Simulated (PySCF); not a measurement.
Species: Ru(C5H4Me)(CO)2F, C₈H₇FO₂Ru (singlet state).
Z-matrix (Å and degrees, PBE0-D3(BJ)/def2-SVP geometry), rows numbered from 1:
```
Ru
C   1  2.2949
C   2  1.4865  1  119.26
C   2  1.4251  1   69.97  3   120.66
C   4  1.4393  1   69.08  2  -117.59
C   5  1.4206  1   71.12  4  -116.22
C   2  1.4264  1   69.93  4   118.66
H   3  1.1064  2  107.09  1    -1.67
H   3  1.0983  2  111.37  1  -120.56
H   3  1.0981  2  111.34  1   117.16
H   4  1.0888  1  124.17  2   121.87
H   5  1.0891  1  123.31  4   122.45
H   6  1.0891  1  123.38  5   121.28
H   7  1.0886  1  124.24  2  -122.18
C   1  1.8634  2  133.89  4    32.13
O  15  1.1447  1  176.83  2   -60.13
C   1  1.8630  2  134.64  4  -149.87
O  17  1.1447  1  176.81  2    61.90
F   1  1.9924  2   85.64  4   121.21
```

The closed-shell ground state was solved at several levels (PySCF, density fitting, gas phase). Atoms past krypton carry effective core potentials; spin–orbit coupling is left out.

```json
{"level": "B3LYP/def2-SVPD", "basis functions": "319", "HOMO (eV)": "-6.57", "LUMO (eV)": "-1.62", "gap (eV)": "4.95", "dipole (D)": "5.16"}
{"level": "PBE0/pcSseg-1 (def2-TZVP on Ru)", "basis functions": "262", "HOMO (eV)": "-6.71", "LUMO (eV)": "-1.29", "gap (eV)": "5.42", "dipole (D)": "4.99"}
```

(1) What might KT2/pcSseg-1 (def2-TZVP on Ru) (262 basis functions) give for the same quantities?

(2) Over all these levels, which gives the widest orbital gap and which the narrowest?

(3) How far do the dipole and the HOMO energy spread over the levels?

Results:

(1) HOMO -5.47 eV, LUMO -2.41 eV, gap 3.06 eV, dipole 5.00 D.

(2) PBE0/pcSseg-1 (def2-TZVP on Ru) (global hybrid, 25 % exact exchange) has the widest, 5.42 eV, and KT2/pcSseg-1 (def2-TZVP on Ru) (GGA) the narrowest, 3.06 eV. The two share the basis. From the narrowest to the widest the HOMO moves by -1.24 eV and the LUMO by +1.12 eV.

(3) The dipole runs from 4.99 to 5.16 D (mean 5.05 D) and the HOMO from -6.71 to -5.47 eV.

Wall times with 19 atoms in the input: PBE0/pcSseg-1 Ru:def2-TZVP NMR shielding, 4.7 min; KT2/pcSseg-1 Ru:def2-TZVP NMR shielding, 5.2 min; TDDFT B3LYP/def2-SVPD, 6.8 min. They ran on one thread of Intel Xeon at 2.5 GHz. This isn't a like-for-like benchmark. The hosts were shared, so the times are rough.
